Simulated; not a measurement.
Re III, configuration [Kr] 4d10 4f14 5s2 5p5.75 5d5 6d0.25 (fractional occupations, a model configuration).

Calculated with a radial shooting solver on a logarithmic mesh with Libxc functionals: scalar-relativistic Kohn-Sham, B86b exchange with PBE correlation, spin-unpolarised, spherical densities, point nucleus.

Energy parts (eV):
total: -454212.79
kinetic: 502056.20
electron-nucleus: -1123058.69
Hartree: 175799.22
exchange-correlation: -9009.51

Orbitals (lengths in bohr, moments of r in powers of bohr):
orbital  occ.  eigenvalue (eV)      <r^2>
1s          2        -71693.26  0.0004477
2s          2        -12445.86   0.006873
2p          6        -10862.27   0.005707
3s          2        -2896.245    0.04455
3p          6        -2429.373    0.04539
3d         10        -1900.555    0.03764
4s          2        -619.6744     0.2190
4p          6        -466.5721     0.2496
4d         10        -274.5702     0.2894
5s          2        -104.2234      1.201
5p       5.75         -65.8654      1.636
4f         14         -61.4756     0.4179
5d          5         -23.1613      3.571
6d       0.25          -7.4298      31.91

The highest occupied level is 6d at -7.430 eV. The density falls to 0.001 e/bohr^3 at r = 3.77 bohr.

Time and hardware: the calculation behind this took 0.23 s of wall time on one thread (processor not recorded).
